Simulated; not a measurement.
**Nudged elastic band run: F2GeH6O2Si**

input.yaml

```yaml
crystal:
  periodic: [false, false, false]
  atoms:
    - { symbol: Ge, position_ang: [-0.213087, -0.623135, 0.111506] }
    - { symbol: O, position_ang: [-0.637593, -0.989746, 1.777493] }
    - { symbol: H, position_ang: [-1.538455, -0.666443, 1.974473] }
    - { symbol: O, position_ang: [1.523706, -0.326503, 0.034788] }
    - { symbol: H, position_ang: [1.856085, -0.465576, -0.873657] }
    - { symbol: F, position_ang: [-1.158513, 0.729982, -0.447482] }
    - { symbol: F, position_ang: [-0.610844, -1.910755, -0.992643] }
    - { symbol: Si, position_ang: [1.777385, 2.686403, 1.255229] }
    - { symbol: H, position_ang: [3.168014, 2.12724, 1.331386] }
    - { symbol: H, position_ang: [1.335527, 2.787715, -0.176257] }
    - { symbol: H, position_ang: [1.767679, 4.062801, 1.863506] }
    - { symbol: H, position_ang: [0.827897, 1.813518, 2.026756] }
basis:
  gaussian: { orbitals: def2-SVP }
hamiltonian:
  xc: pbe
neb:
  order_check: false
  images: 9
  f_tol: 0.03
  max_iterations: 60
  final_atoms:
    - { symbol: Ge, position_ang: [0.65840494, 0.32758748, -0.11703527] }
    - { symbol: O, position_ang: [-0.49554953, 0.65830511, 2.39520712] }
    - { symbol: H, position_ang: [-0.30898843, -0.3037513, 2.36404384] }
    - { symbol: O, position_ang: [1.30403311, 0.00610766, -1.74445541] }
    - { symbol: H, position_ang: [0.80893692, -0.71112789, -2.18594115] }
    - { symbol: F, position_ang: [-1.08310906, 0.60820673, -0.33621698] }
    - { symbol: F, position_ang: [0.6184031, -1.25090423, 0.70031311] }
    - { symbol: Si, position_ang: [1.79270758, 2.03927791, 1.08853333] }
    - { symbol: H, position_ang: [2.37397388, 1.414761, 2.31782949] }
    - { symbol: H, position_ang: [2.89504085, 2.58183965, 0.22036202] }
    - { symbol: H, position_ang: [0.80111114, 3.11948806, 1.38685945] }
    - { symbol: H, position_ang: [-1.2671635, 0.73571082, 1.79559845] }
  initial_path:
    images:
      - { positions_ang: [[-0.213087, -0.623135, 0.111506], [-0.637593, -0.989746, 1.777493], [-1.538455, -0.666443, 1.974473], [1.523706, -0.326503, 0.034788], [1.856085, -0.465576, -0.873657], [-1.158513, 0.729982, -0.447482], [-0.610844, -1.910755, -0.992643], [1.777385, 2.686403, 1.255229], [3.168014, 2.12724, 1.331386], [1.335527, 2.787715, -0.176257], [1.767679, 4.062801, 1.863506], [0.827897, 1.813518, 2.026756]] }
      - { positions_ang: [[-0.16637492, -0.5003772, 0.08727783], [-0.50731359, -0.79777533, 1.84404542], [-1.40873001, -0.60035161, 2.06789098], [1.55715498, -0.25403112, -0.09084398], [1.89090476, -0.55392389, -0.84255604], [-1.08707414, 0.85354674, -0.46968468], [-0.63594776, -1.8072236, -0.91108574], [1.68938562, 2.56485998, 1.17174097], [3.02808093, 2.03057329, 1.39560385], [1.43390301, 2.79874004, -0.20213018], [1.50497269, 3.83400327, 1.81906366], [0.79883943, 1.65746044, 2.0157759]] }
      - { positions_ang: [[-0.11966284, -0.3776194, 0.06304966], [-0.37703418, -0.60580466, 1.91059783], [-1.27900501, -0.53426023, 2.16130897], [1.59060395, -0.18155924, -0.21647595], [1.92572453, -0.64227178, -0.81145508], [-1.01563528, 0.97711147, -0.49188736], [-0.66105152, -1.70369221, -0.82952849], [1.60138623, 2.44331697, 1.08825295], [2.88814786, 1.93390658, 1.45982171], [1.53227901, 2.80976508, -0.22800336], [1.24226638, 3.60520554, 1.77462132], [0.76978186, 1.50140288, 2.0047958]] }
      - { positions_ang: [[-0.07295076, -0.25486161, 0.03882149], [-0.24675477, -0.41383399, 1.97715025], [-1.14928002, -0.46816884, 2.25472695], [1.62405293, -0.10908736, -0.34210793], [1.96054429, -0.73061967, -0.78035412], [-0.94419642, 1.10067621, -0.51409003], [-0.68615528, -1.60016081, -0.74797123], [1.51338685, 2.32177395, 1.00476492], [2.74821479, 1.83723987, 1.52403956], [1.63065502, 2.82079012, -0.25387654], [0.97956008, 3.3764078, 1.73017898], [0.74072429, 1.34534532, 1.99381569]] }
      - { positions_ang: [[-0.02623868, -0.13210381, 0.01459332], [-0.11647536, -0.22186331, 2.04370267], [-1.01955502, -0.40207746, 2.34814494], [1.65750191, -0.03661548, -0.4677399], [1.99536405, -0.81896756, -0.74925316], [-0.87275757, 1.22424094, -0.53629271], [-0.71125904, -1.49662941, -0.66641398], [1.42538747, 2.20023093, 0.9212769], [2.60828173, 1.74057316, 1.58825741], [1.72903102, 2.83181516, -0.27974973], [0.71685377, 3.14761007, 1.68573665], [0.71166672, 1.18928776, 1.98283559]] }
      - { positions_ang: [[0.0204734, -0.00934601, -0.00963485], [0.01380405, -0.02989264, 2.11025508], [-0.88983003, -0.33598607, 2.44156292], [1.69095088, 0.0358564, -0.59337188], [2.03018381, -0.90731545, -0.71815219], [-0.80131871, 1.34780568, -0.55849539], [-0.7363628, -1.39309802, -0.58485672], [1.33738808, 2.07868792, 0.83778887], [2.46834866, 1.64390645, 1.65247526], [1.82740703, 2.84284021, -0.30562291], [0.45414746, 2.91881234, 1.64129431], [0.68260916, 1.0332302, 1.97185549]] }
      - { positions_ang: [[0.14805971, 0.05804069, -0.03111494], [-0.08806667, 0.10774691, 2.16724549], [-0.77366171, -0.32953912, 2.42605911], [1.61356733, 0.02990665, -0.82358858], [1.78593444, -0.86807794, -1.01170999], [-0.85767678, 1.19988589, -0.51403971], [-0.46540962, -1.36465926, -0.32782276], [1.42845198, 2.07080592, 0.88793777], [2.4494737, 1.59807736, 1.78554611], [2.04093379, 2.79064009, -0.20042592], [0.5235402, 2.95894749, 1.59040734], [0.29265462, 0.97372632, 1.93660408]] }
      - { positions_ang: [[0.27564602, 0.12542738, -0.05259502], [-0.18993738, 0.24538646, 2.2242359], [-0.65749339, -0.32309216, 2.41055529], [1.53618377, 0.02395691, -1.05380529], [1.54168506, -0.82884043, -1.30526778], [-0.91403485, 1.0519661, -0.46958403], [-0.19445644, -1.3362205, -0.07078879], [1.51951588, 2.06292392, 0.93808666], [2.43059875, 1.55224827, 1.91861695], [2.25446056, 2.73843998, -0.09522894], [0.59293293, 2.99908263, 1.53952036], [-0.09729991, 0.91422245, 1.90135267]] }
      - { positions_ang: [[0.40323233, 0.19281408, -0.0740751], [-0.2918081, 0.38302601, 2.28122631], [-0.54132507, -0.31664521, 2.39505148], [1.45880022, 0.01800716, -1.28402199], [1.29743568, -0.78960291, -1.59882557], [-0.97039292, 0.90404631, -0.42512834], [0.07649674, -1.30778175, 0.18624518], [1.61057978, 2.05504192, 0.98823555], [2.41172379, 1.50641918, 2.0516878], [2.46798732, 2.68623987, 0.00996805], [0.66232567, 3.03921778, 1.48863339], [-0.48725444, 0.85471857, 1.86610126]] }
      - { positions_ang: [[0.53081863, 0.26020078, -0.09555519], [-0.39367882, 0.52066556, 2.33821671], [-0.42515675, -0.31019826, 2.37954766], [1.38141667, 0.01205741, -1.5142387], [1.0531863, -0.7503654, -1.89238336], [-1.02675099, 0.75612652, -0.38067266], [0.34744992, -1.27934299, 0.44327914], [1.70164368, 2.04715992, 1.03838444], [2.39284884, 1.46059009, 2.18475865], [2.68151409, 2.63403976, 0.11516503], [0.73171841, 3.07935292, 1.43774642], [-0.87720897, 0.7952147, 1.83084985]] }
      - { positions_ang: [[0.65840494, 0.32758748, -0.11703527], [-0.49554953, 0.65830511, 2.39520712], [-0.30898843, -0.3037513, 2.36404384], [1.30403311, 0.00610766, -1.74445541], [0.80893692, -0.71112789, -2.18594115], [-1.08310906, 0.60820673, -0.33621698], [0.6184031, -1.25090423, 0.70031311], [1.79270758, 2.03927791, 1.08853333], [2.37397388, 1.414761, 2.31782949], [2.89504085, 2.58183965, 0.22036202], [0.80111114, 3.11948806, 1.38685945], [-1.2671635, 0.73571082, 1.79559845]] }
```

Run as:

```bash
$ dft run input.yaml --threads 4 --pin off --max-ram 5120MiB --backend cpu --events-out ev --progress --plain --runs-dir out
```

Output, in part (warnings, iteration lines, the closing report on the highest movable image, with atoms numbered from 0):

```
NEB end point (image 0): max|allowed force component| = 1.859e-2 eV/Å (the criterion of neb.relax_end_points is 1.000e-2)
NEB end point (image 10): max|allowed force component| = 2.388e-2 eV/Å (the criterion of neb.relax_end_points is 1.000e-2)
NEB iter   1: max|band force component| = 3.801e1 eV/Å  barrier→ = 10.9017 eV  barrier← = 11.2684 eV  Δτ_max = 0.2000 Å  (317 SCF iters)
NEB iter   2: max|band force component| = 1.043e1 eV/Å  barrier→ = 3.0196 eV  barrier← = 3.3863 eV  Δτ_max = 0.2000 Å  (309 SCF iters)
NEB iter   3: max|band force component| = 4.555e0 eV/Å  barrier→ = 1.9633 eV  barrier← = 2.3300 eV  Δτ_max = 0.2000 Å  (306 SCF iters)
NEB iter   4: max|band force component| = 1.832e0 eV/Å  barrier→ = 1.6653 eV  barrier← = 2.0320 eV  Δτ_max = 0.2000 Å  (294 SCF iters)
NEB iter   5: max|band force component| = 7.592e-1 eV/Å  barrier→ = 1.3395 eV  barrier← = 1.7062 eV  Δτ_max = 0.2000 Å  (284 SCF iters)
NEB iter   6: max|band force component| = 1.233e0 eV/Å  barrier→ = 1.4334 eV  barrier← = 1.8001 eV  Δτ_max = 0.1000 Å  (279 SCF iters)
NEB iter   7: max|band force component| = 8.444e-1 eV/Å  barrier→ = 1.4555 eV  barrier← = 1.8222 eV  Δτ_max = 0.1001 Å  (267 SCF iters)
NEB iter   8: max|band force component| = 7.807e-1 eV/Å  barrier→ = 1.5312 eV  barrier← = 1.8979 eV  CI = image 4  Δτ_max = 0.2000 Å  (265 SCF iters)
NEB iter   9: max|band force component| = 5.480e-1 eV/Å  barrier→ = 1.6903 eV  barrier← = 2.0570 eV  CI = image 4  Δτ_max = 0.2000 Å  (275 SCF iters)
NEB iter  10: max|band force component| = 9.355e-1 eV/Å  barrier→ = 1.7025 eV  barrier← = 2.0692 eV  CI = image 4  Δτ_max = 0.1034 Å  (282 SCF iters)
NEB iter  11: max|band force component| = 3.191e-1 eV/Å  barrier→ = 1.7169 eV  barrier← = 2.0836 eV  CI = image 4  Δτ_max = 0.2000 Å  (268 SCF iters)
NEB iter  12: max|band force component| = 2.346e-1 eV/Å  barrier→ = 1.7136 eV  barrier← = 2.0803 eV  CI = image 4  Δτ_max = 0.0909 Å  (264 SCF iters)
NEB iter  13: max|band force component| = 1.849e-1 eV/Å  barrier→ = 1.7085 eV  barrier← = 2.0752 eV  CI = image 4  Δτ_max = 0.0926 Å  (271 SCF iters)
NEB iter  14: max|band force component| = 1.342e-1 eV/Å  barrier→ = 1.7072 eV  barrier← = 2.0738 eV  CI = image 4  Δτ_max = 0.0642 Å  (267 SCF iters)
NEB iter  15: max|band force component| = 9.878e-2 eV/Å  barrier→ = 1.6983 eV  barrier← = 2.0650 eV  CI = image 4  Δτ_max = 0.0540 Å  (271 SCF iters)
NEB iter  16: max|band force component| = 5.547e-2 eV/Å  barrier→ = 1.6957 eV  barrier← = 2.0624 eV  CI = image 4  Δτ_max = 0.0640 Å  (269 SCF iters)
NEB iter  17: max|band force component| = 9.749e-2 eV/Å  barrier→ = 1.6934 eV  barrier← = 2.0601 eV  CI = image 4  Δτ_max = 0.0323 Å  (272 SCF iters)
NEB iter  18: max|band force component| = 7.136e-2 eV/Å  barrier→ = 1.6928 eV  barrier← = 2.0595 eV  CI = image 4  Δτ_max = 0.0320 Å  (275 SCF iters)
NEB iter  19: max|band force component| = 4.927e-2 eV/Å  barrier→ = 1.6923 eV  barrier← = 2.0589 eV  CI = image 4  Δτ_max = 0.0584 Å  (265 SCF iters)
NEB iter  20: max|band force component| = 2.937e-2 eV/Å  barrier→ = 1.6918 eV  barrier← = 2.0585 eV  CI = image 4  Δτ_max = 0.0146 Å  (510 SCF iters)
NEB iter  21: max|band force component| = 2.395e-2 eV/Å  barrier→ = 1.6914 eV  barrier← = 2.0581 eV  CI = image 4  Δτ_max = 0.0000 Å  (65 SCF iters)
Total energy: -73983.05813186 eV, -2718.8272388279 hartree
Atom 0 at     0.214621     0.059515     0.080451 Å, force    -0.010108     0.006338    -0.000956 eV/Å
Atom 1 at    -0.078017    -0.258939     1.972657 Å, force     0.003647    -0.016082     0.010535 eV/Å
Atom 2 at    -1.020991    -0.354272     2.243450 Å, force     0.005190     0.010131    -0.006835 eV/Å
Atom 3 at     1.804059    -0.283863    -0.649479 Å, force     0.001379    -0.007347    -0.008298 eV/Å
Atom 4 at     1.717977    -1.137876    -1.125626 Å, force    -0.001262     0.009452     0.005797 eV/Å
Atom 5 at    -0.906618     1.241257    -0.584784 Å, force     0.007112    -0.005459     0.000416 eV/Å
Atom 6 at    -0.651702    -1.390712    -0.419670 Å, force    -0.001202     0.001704     0.001869 eV/Å
Atom 7 at     1.447648     2.278211     1.140867 Å, force    -0.004620     0.001466    -0.001242 eV/Å
Atom 8 at     2.750881     2.144298     1.882217 Å, force    -0.000098     0.001521     0.002719 eV/Å
Atom 9 at     1.742116     2.672867    -0.279439 Å, force     0.002092    -0.000584     0.001451 eV/Å
Atom 10 at     0.626593     3.381843     1.758520 Å, force     0.001080    -0.000025    -0.001886 eV/Å
Atom 11 at     0.451234     0.873172     1.865933 Å, force    -0.003210    -0.001115    -0.003570 eV/Å
Dipole moment:    -0.080233    -0.186630     0.371592 e Å
```

The run converged. The band force fell under the threshold earlier too, but the program's further tests of the path sent the band on. Neighbouring images differ by up to 1.3 eV, so the band resolves the path poorly. A vibrational analysis at the climbing image gives one clearly imaginary mode, 1186i cm⁻¹: a first-order saddle point. The orbitals stay closed-shell, which can raise the energy where a bond breaks towards radicals; this wasn't checked here.

Final band (atoms are numbered from 1 in the order of the input):

| image | path coordinate (Å) | energy (eV) | Ge1–O2 (Å) | Si8–H12 (Å) | Ge1–Si8 (Å) |
| --- | --- | --- | --- | --- | --- |
| 0 | 0.00 | 0.00 | 1.76 | 1.50 | 4.03 |
| 1 | 0.89 | 0.01 | 1.76 | 1.50 | 3.97 |
| 2 | 1.79 | 0.03 | 1.76 | 1.50 | 3.77 |
| 3 | 2.68 | 0.37 | 1.78 | 1.51 | 3.25 |
| 4 | 3.57 | 1.69 | 1.94 | 1.87 | 2.75 |
| 5 | 4.58 | 0.59 | 2.26 | 2.56 | 2.45 |
| 6 | 5.57 | 0.11 | 2.68 | 3.01 | 2.39 |
| 7 | 6.57 | -0.20 | 3.09 | 3.24 | 2.38 |
| 8 | 7.57 | -0.27 | 3.11 | 3.33 | 2.39 |
| 9 | 8.57 | -0.32 | 2.93 | 3.42 | 2.38 |
| 10 | 9.56 | -0.37 | 2.78 | 3.40 | 2.38 |

Run time: 5.4 min on 4 threads of Arm Neoverse V1, with other jobs on the host, peak memory 0.21 GiB.
